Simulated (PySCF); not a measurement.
Several molecules and their computed UV-vis stick spectra, shuffled. Theory: TDDFT wB97X-D/def2-SVPD, vertical, gas phase, core orbitals frozen in the response (PySCF 2.14.0, density-fitted response routines). Geometries: PBE0-D3(BJ)/def2-SVP; one conformer of each isolated species. Triplets are in the Tamm–Dancoff approximation. Relativistic effects are left out although some hold elements past zinc.

A. `C=Cc1ccccc1`
B. `C=C(C)/C=C/B(Cl)Cl`
C. `C[N+]#[C-]->[Cu][Br]`
D. `C=C1C=CC=CC=C1`
E. `C=C(/C=C/C)B(Cl)Cl`

Lowest singlet levels (six at most, fewer where fewer were computed) with oscillator strengths:

1. 2.82 eV (f 0.014); 4.57 eV (f 0.344); 5.75 eV (f 0.000); 6.13 eV (f 0.638); 6.28 eV (f 0.003); 6.38 eV (f 0.000); T1 1.88 eV
2. 5.03 eV (f 0.143); 5.19 eV (f 0.243); 6.34 eV (f 0.280); 6.62 eV (f 0.472); 6.94 eV (f 0.014); 7.21 eV (f 0.000); T1 3.30 eV
3. 4.75 eV (f 0.000); 4.80 eV (f 0.000 summed over 2 states); 4.91 eV (f 0.063 summed over 2 states); 5.37 eV (f 0.000 summed over 2 states); 5.48 eV (f 0.360); 5.56 eV (f 0.011 summed over 2 states); T1 4.54 eV
4. 4.52 eV (f 0.094); 5.73 eV (f 0.040); 5.76 eV (f 0.086); 5.89 eV (f 0.349); 6.68 eV (f 0.088); 6.78 eV (f 0.038)
5. 4.76 eV (f 0.703); 5.62 eV (f 0.000); 5.67 eV (f 0.000); 6.44 eV (f 0.071); 6.48 eV (f 0.000); 6.60 eV (f 0.056)

Question: Match each spectrum to its molecule.

Answer: 1 = D, 2 = A, 3 = C, 4 = E, 5 = B.
- A: S1 at 5.03 eV, HOMO→LUMO (41%), HOMO→LUMO+1 (30%), HOMO-1→LUMO (23%); Löwdin shares by element: HOMO carbon 65% or more (atoms not listed hold the other 35%); LUMO carbon 60% or more (atoms not listed hold the other 40%); HOMO -8.32 and LUMO 0.53 eV; point group Cs, 1 of its 6 listed states under f = 0.0005.
- B: S1 at 4.76 eV, HOMO→LUMO (97%); Löwdin shares by element: HOMO carbon 79% or more (atoms not listed hold the other 21%); LUMO carbon 50% or more, boron 21% (atoms not listed hold the other 30%); HOMO -9.07 and LUMO -0.76 eV; point group Cs, 3 of its 6 listed states under f = 0.0005.
- C: S1 at 4.75 eV, HOMO-1/HOMO→LUMO/LUMO+1 (≥67%); Löwdin shares by element: HOMO (one of a set within 0.03 eV) bromine 86%, copper 13%; LUMO (one of a set within 0.03 eV) carbon 38% or more, copper 25%, nitrogen 25%; HOMO -8.48 and LUMO 0.35 eV; point group C3v, 5 of its 10 listed states under f = 0.0005.
- D: S1 at 2.82 eV, HOMO→LUMO (99%); Löwdin shares by element: HOMO carbon 56% or more (atoms not listed hold the other 44%); LUMO carbon 65% or more (atoms not listed hold the other 35%); HOMO -7.23 and LUMO -0.18 eV; point group C2v, 2 of its 6 listed states under f = 0.0005.
- E: S1 at 4.52 eV, HOMO→LUMO (94%); Löwdin shares by element: HOMO carbon 80% or more (atoms not listed hold the other 20%); LUMO carbon 40% or more, boron 28%, chlorine 11% or more (atoms not listed hold the other 21%); HOMO -8.63 and LUMO -0.23 eV.
B and C have S1 within 0.01 eV of each other; their strongest listed levels stand at 4.76 eV (f 0.703) and 5.48 eV (f 0.360).

A slash joins orbitals within 0.01 eV of each other, whose weights are summed (≥ marks a lower bound).

Cost: 5 timed runs behind this (TDDFT wB97X-D/def2-SVPD; inputs of 8 to 16 atoms) took 28 s to 1.8 min of wall time each (median 61 s), on one thread of Arm Neoverse V1 or Intel Xeon Platinum 8488C (where recorded). Some hosts were shared, so the times are rough.
